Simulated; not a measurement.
All-electron atom: Se XXXIII in 1s1 2s1 (not the ground configuration). All-electron calculation, Dirac Kohn-Sham, LDA (Slater exchange, Perdew-Wang correlation), spin-unpolarised, spherical densities, finite nucleus; Fermi nuclear charge, rms radius 4.14 fm. Program: a radial shooting solver on a logarithmic mesh with Libxc functionals.

Radial electron density D(r) = 4 pi r^2 rho(r):

```
   r/bohr * D(r) (the largest magnitude, 20.2, reaches the edge; | marks zero)
 0.001967 | *
 0.002384 |  *
 0.002865 |   *
 0.003472 |    *
 0.004207 |      *
 0.005097 |         *
 0.006176 |            *
 0.007423 |                 *
 0.008995 |                      *
   0.0109 |                            *
  0.01321 |                                   *
    0.016 |                                          *
  0.01923 |                                                *
   0.0233 |                                                     *
  0.02824 |                                                      *
  0.03421 |                                                   *
  0.04146 |                                            *
  0.04983 |                                   *
  0.06038 |                        *
  0.07316 |                *
  0.08864 |            *
   0.1074 |             *
   0.1301 |                *
   0.1564 |                 *
   0.1895 |              *
   0.2297 |         *
   0.2783 |   *
   0.3372 |*
   0.4053 *
   0.4911 *
    0.595 *
```

D(r) has 2 maxima, at r = 0.0276, 0.149 bohr, and minima at 0.0930 bohr, inside which lie 1.04 electrons.

Run time: the run behind this took 0.03 s on one thread (processor not recorded).
